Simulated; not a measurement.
The darmstadtium anion Ds- inside a hard spherical wall (all orbitals vanish at R), configuration held at [Rn] 5f14 6d9 7s2 and not refilled when levels cross. Calculated with a radial shooting solver on a logarithmic mesh with Libxc functionals: scalar-relativistic Kohn-Sham, PBE, spin-polarised, spherical densities, finite nucleus; open shells are filled with parallel spins first (spin-orbit coupling, left out, can overturn this in heavy ions); Fermi nuclear charge, rms radius 6.05 fm (estimated from 0.836 A^(1/3) + 0.57 fm). Eigenvalues in eV for spin up, with the zero of energy where the potential of the charges vanishes at infinity; a dash marks a level that is unbound or too diffuse for the functional's potential to be trusted. A positive occupied level is held by the wall or, in an anion where self-interaction has pushed it up, behind a barrier. The pressure on the wall is -dE/dV.

| R (bohr) | E (hartree) | kinetic (hartree) | e(5f) | e(6p) | e(7s) | e(6d) | e(7p, empty) | e(7d, empty) | pressure (GPa) |
|---|---|---|---|---|---|---|---|---|---|
| 12 | -44674.4655 | 58205.592 | -48.652 | -45.692 | -1.396 | 1.159 | 3.812 | 5.474 | 0.00395 |
| 7 | -44674.4447 | 58205.722 | -47.694 | -44.748 | -0.659 | 2.002 | 6.385 | 12.487 | 1.01 |
| 6 | -44674.4053 | 58205.952 | -46.647 | -43.734 | 0.177 | 2.898 | 8.181 | 16.749 | 4.35 |
| 4 | -44673.7423 | 58209.144 | -38.274 | -35.971 | 7.958 | 10.005 | 21.703 | 42.343 | 149 |
| 2 | -44649.3777 | 58306.479 | 32.901 | 28.748 | 141.00 | 91.114 | 207.90 | 284.53 | 35200 |
| 1.5 | -44577.5475 | 58568.461 | 126.61 | 144.18 | 407.67 | 242.68 | 531.50 | 651.55 | 307000 |

Run times: 6 timed runs behind this needed 0.31 to 0.38 s of wall time each (median 0.34 s), on one thread (processor not recorded).
